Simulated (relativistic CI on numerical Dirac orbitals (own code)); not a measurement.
## Charge states of actinium

Method of calculation: Dirac-Coulomb-Breit CI, separate exchange-only KLI orbitals for each configuration, QED by a radiative potential, valence Slater integrals scaled by 0.9 (own radial code, finite nucleus).

Each species is treated in one configuration, given outside its closed core. Radial values are for the open shell of highest l, unscaled and averaged over j; ζ includes the Breit term. Labels give the leading LS character, summed over repeated terms.

```csv
Ion,Configuration,Its lowest level,LS weight (%),ζ (cm⁻¹),F² (cm⁻¹),F⁴ (cm⁻¹),Next level,E (cm⁻¹)
Ac,6d 7s2,2D_3/2,100,613,,,2D_5/2,1538.4
Ac+,7s2,1S_0,100,,,,,
Ac2+,7s,2S_1/2,100,,,,,
Ac3+,4f14 5d10 6s2 6p6,1S_0,100,,,,,
Ac4+,4f14 5d10 6s2 6p5,?,?,?,?,?,?,?
Ac5+,4f14 5d10 6s2 6p4,3P_2,74,42980,59160,,1S_0,15356
Ac6+,4f14 5d10 6s2 6p3,J = 3/2 (mixed),41,45570,60610,,J = 3/2 (mixed),57283
Ac7+,4f14 5d10 6s2 6p2,3P_0,76,48200,61960,,3P_1,62218
Ac8+,4f14 5d10 6s2 6p,2P°_1/2,100,50860,,,2P°_3/2,76323
Ac9+,4f14 5d10 6s2,1S_0,100,,,,,
Ac10+,4f14 5d10 6s,2S_1/2,100,,,,,
Ac11+,4f14 5d10,1S_0,100,,,,,
Ac12+,4f14 5d9,2D_5/2,100,21030,,,2D_3/2,52636
Ac13+,4f14 5d8,3F_4,90,21780,116700,80020,J = 2 (mixed),13310
Ac14+,4f14 5d7,4F_9/2,66,22530,118300,81210,J = 3/2 (mixed),18648
Ac15+,4f14 5d6,J = 4 (mixed),44,23290,119800,82350,J = 2 (mixed),11380
Ac16+,4f14 5d5,J = 5/2 (mixed),30,24060,121300,83450,J = 5/2 (mixed),40631
Ac17+,4f14 5d4,3P_0,57,24830,122700,84530,5D_1,46940
Ac18+,4f14 5d3,4F_3/2,54,25610,124100,85570,4F_5/2,50264
Ac19+,4f14 5d2,3F_2,77,26400,125400,86580,3P_0,33075
Ac20+,4f14 5d,2D_3/2,100,27190,,,2D_5/2,68137
Ac21+,4f14,1S_0,100,,,,,
Ac22+,4d10 4f14 5s2 5p5,2P°_3/2,100,278000,,,2P°_1/2,417270
Ac23+,4d10 4f14 5s2 5p4,3P_2,70,283800,145200,,1S_0,39993
```

Task: Fill in the row of Ac4+.

Result: Its lowest level 2P°_3/2; LS weight (%) 100; ζ (cm⁻¹) 40440; Next level 2P°_1/2; E (cm⁻¹) 60679.

With one configuration, terms of near-neutral atoms and ions can be 10 to 25 % off, and close levels can change places.

At low charge ζ of a weakly bound d or f electron comes out too small.

Time and hardware: 24 timed runs behind this needed 0.06 to 0.13 s of wall time each (median 0.08 s), on one thread (processor not recorded).
